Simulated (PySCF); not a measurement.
Caution: the restricted solution is unstable towards spin-unrestricted or complex orbitals, so a lower solution exists.

**[Ni(OH)2] (charge 0, multiplicity 1)**

Calculation: B3LYP-D3(BJ)/def2-TZVP // r2SCAN-D4/def2-SVP (PySCF).

The HOMO is -7.04 eV and the dipole moment is 0.107 e·Å. The LUMO is -3.83 eV and the HOMO–LUMO gap comes out as 3.21 eV. The mean distance from the central atom to its bonded neighbours comes out as 1.700 Å and the coordination number is 2. The charge on the central atom (Mulliken) comes out as 0.64 e, the charge on the central atom (meta-Löwdin) comes out as 0.87 e and the total energy comes out as -1660.0875 Ha. The cost is roughly 26 core-seconds.

Bond lengths (Å): Ni1–O2 1.700, Ni1–O4 1.700, O2–H3 0.972, O4–H5 0.972. Angles (°): O2–Ni1–O4 130.4, Ni1–O2–H3 112.0, Ni1–O4–H5 112.0.
Charge 0, spin multiplicity 1.
